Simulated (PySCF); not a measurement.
Mass spectrum arithmetic for `[SiH3]O[SiH2][Si@@H]1C[Si@@H]([SiH3])O1`

Species: `[SiH3]O[SiH2][Si@@H]1C[Si@@H]([SiH3])O1`.

Calculated from isotope tables alone.

Question: What are the average molar mass and the monoisotopic mass?

Answer: For CH12O2Si5, with standard atomic weights, 5 × 28.085 + 2 × 15.999 + 1 × 12.011 + 12 × 1.008 = 196.530 g/mol. From the most abundant isotopes (28Si, 16O, 12C, 1H), 5 × 27.976927 + 2 × 15.994915 + 1 × 12.000000 + 12 × 1.007825 = 195.9684 u.

Question: What cluster does the molecular ion M+• show when like nominal masses merge?

Answer: 
```
nominal mass  m/z (centroid)  relative intensity
         196        195.9678               100.0
         197        196.9676                26.7
         198        197.9652                20.1
         199        198.9648                 3.9
         200        199.9625                 1.5
         201        200.9621                 0.2
```

Cut off at 0.1 %. One electron mass, 0.00055 u, is taken off.

Question: What share of all molecules is the monoisotopic species?

Answer: 0.922297^5 × 0.99757^2 × 0.9893 × 0.999885^12 = 65.61 %.

Question: Which m/z would the protonated, sodiated and deprotonated molecule have?

Answer: [M+H]+ 196.9756, [M+Na]+ 218.9576, [M−H]− 194.9611, for the monoisotopic species (arithmetic only; whether such ions form is another matter).

Question: Count the protons, neutrons and electrons of the monoisotopic species, and give its exact less its nominal mass.

Answer: 104 protons, 92 neutrons and 104 electrons; 195.9684 − 196 = -0.0316 u.

Question: What resolving power m/Δm just matches the spacing of the species with one 29Si and with one 13C?

Answer: They lie 0.00379 u apart at mass 196.97, so m/Δm is about 52000.

Question: How many rings plus π bonds does the formula give with the usual valences, and does the nitrogen rule hold?

Answer: (2 × 6 + 2 + 0 − 12)/2 = 1; the structure has 1 ring and 0 π bonds. The nominal mass 196 is even, with 0 nitrogens, as the rule says.

Timing: the PBE0/pcSseg-1 NMR shielding run behind this (20 atoms in its input) needed 97 s of wall time on one thread of AMD EPYC, with a peak memory of 1.1 GiB. The host was shared, so the time is rough.
